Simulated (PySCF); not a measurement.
SMILES c1c[cH+]cccc1 (C₇H₇ (cation, charge +1)) (GFN2-xTB optimised geometry):

```
14

C     -0.696    -1.577     0.000
C      0.695    -1.577     0.000
C      1.563    -0.490     0.000
C      1.253     0.866     0.000
C      0.000     1.470    -0.001
C     -1.253     0.866    -0.001
C     -1.563    -0.490    -0.001
H     -1.166    -2.554     0.001
H      1.166    -2.554     0.000
H      2.620    -0.731     0.000
H      2.101     1.542     0.000
H      0.000     2.554    -0.001
H     -2.101     1.542    -0.002
H     -2.620    -0.731    -0.001
```

Calculation: CAM-B3LYP/def2-TZVP (PySCF).

Task: What are the frontier orbital energies?

Result: HOMO-2 -16.79 eV, HOMO-1 -14.96 eV, HOMO -14.96 eV, LUMO -6.63 eV, LUMO+1 -6.63 eV.

On the same geometry PySCF with PBE/def2-TZVP gives HOMO-2 -13.78 eV, HOMO-1 -12.85 eV, HOMO -12.85 eV, LUMO -8.57 eV, LUMO+1 -8.57 eV.

Meta-Löwdin charges at CAM-B3LYP/def2-TZVP: C1 -0.02, C2 -0.02, C3 -0.02, C4 -0.02, C5 -0.02, C6 -0.02, C7 -0.02, H8 0.17, H9 0.17, H10 0.17, H11 0.17, H12 0.17, H13 0.17, H14 0.17.
